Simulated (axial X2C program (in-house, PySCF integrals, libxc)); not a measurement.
Curves of CmBr from open-shell CI on f8 s1

Calculated with an in-house all-electron X2C program for linear molecules (integrals from PySCF): two-component X2C with atomic mean-field Coulomb and Gaunt terms, basis Cm dyall-v3z, Br dyall-v3z (cores contracted in-house). Orbitals come from Hartree–Fock averaged over the configuration Cm f8 s1; CI then distributes these electrons over the f, s shells of Cm.

Scan along the bond; masses Cm 247.070 u, Br 78.918 u. Energies in cm⁻¹ from the lowest point; levels are followed by energy order within each Ω. Lowest level at 2.821 Å: 100% f8 s1.

```json
{"R (Å)": "2.624", "(1)Ω=13/2": "1474", "(1)Ω=11/2": "1701", "(1)Ω=9/2": "1920", "(1)Ω=7/2": "2096", "(1)Ω=5/2": "2208", "(1)Ω=3/2": "2260", "(1)Ω=1/2": "2278"}
{"R (Å)": "2.722", "(1)Ω=13/2": "360", "(1)Ω=11/2": "610", "(1)Ω=9/2": "848", "(1)Ω=7/2": "1051", "(1)Ω=5/2": "1200", "(1)Ω=3/2": "1289", "(1)Ω=1/2": "1329"}
{"R (Å)": "2.821", "(1)Ω=13/2": "0", "(1)Ω=11/2": "260", "(1)Ω=9/2": "508", "(1)Ω=7/2": "724", "(1)Ω=5/2": "892", "(1)Ω=3/2": "1003", "(1)Ω=1/2": "1057"}
{"R (Å)": "2.934", "(1)Ω=13/2": "248", "(1)Ω=11/2": "511", "(1)Ω=9/2": "761", "(1)Ω=7/2": "982", "(1)Ω=5/2": "1159", "(1)Ω=3/2": "1281", "(1)Ω=1/2": "1343"}
{"R (Å)": "3.047", "(1)Ω=13/2": "972", "(1)Ω=11/2": "1232", "(1)Ω=9/2": "1477", "(1)Ω=7/2": "1695", "(1)Ω=5/2": "1873", "(1)Ω=3/2": "1998", "(1)Ω=1/2": "2062"}
{"R (Å)": "3.174", "(1)Ω=13/2": "2144", "(1)Ω=11/2": "2396", "(1)Ω=9/2": "2632", "(1)Ω=7/2": "2841", "(1)Ω=5/2": "3013", "(1)Ω=3/2": "3135", "(1)Ω=1/2": "3199"}
{"R (Å)": "3.329", "(1)Ω=13/2": "3864", "(1)Ω=11/2": "4100", "(1)Ω=9/2": "4320", "(1)Ω=7/2": "4516", "(1)Ω=5/2": "4676", "(1)Ω=3/2": "4790", "(1)Ω=1/2": "4850"}
```

**Question.** Fit the curves (1)Ω=13/2, (1)Ω=11/2, (1)Ω=9/2, (1)Ω=7/2, (1)Ω=5/2, (1)Ω=3/2, (1)Ω=1/2 near their minima.

**Answer.** From the open-shell CI curves, Te from the lowest:

```
    level  Te (cm⁻¹)  Re (Å)  ωe (cm⁻¹)
(1)Ω=13/2          0   2.831      173.6
(1)Ω=11/2        261   2.830      172.7
 (1)Ω=9/2        509   2.829      171.8
 (1)Ω=7/2        726   2.828      170.9
 (1)Ω=5/2        895   2.825      169.8
 (1)Ω=3/2       1006   2.822      168.9
 (1)Ω=1/2       1059   2.820      168.4
```

Without dynamic correlation distances can be off by several hundredths of an Å (long for ionic bonds, short for multiple bonds) and the wavenumbers are rough.

The 7 lowest curves are shown; the next is (2)Ω=11/2, from 2369 cm⁻¹.

There is no dynamic correlation: spin–orbit spacings and, for f shells, spacings inside one term are the most reliable numbers, splittings between terms come out too wide, and energies between configurations are not reliable, so the lowest level need not be the ground state of the molecule. At most 4 roots were kept for each Ω > 0 (twice that for Ω = 0) within 2.2 eV of the lowest, so higher up levels can be missing between those listed; levels with Ω > 0 are doubly degenerate and listed once, Ω = 0 levels singly.

Timing: 9 timed runs behind this (inputs of 2 atoms) needed 4.1 to 79 s of wall time each (median 4.8 s), on one thread of Arm Neoverse V1. The hosts were shared, so the times are rough.
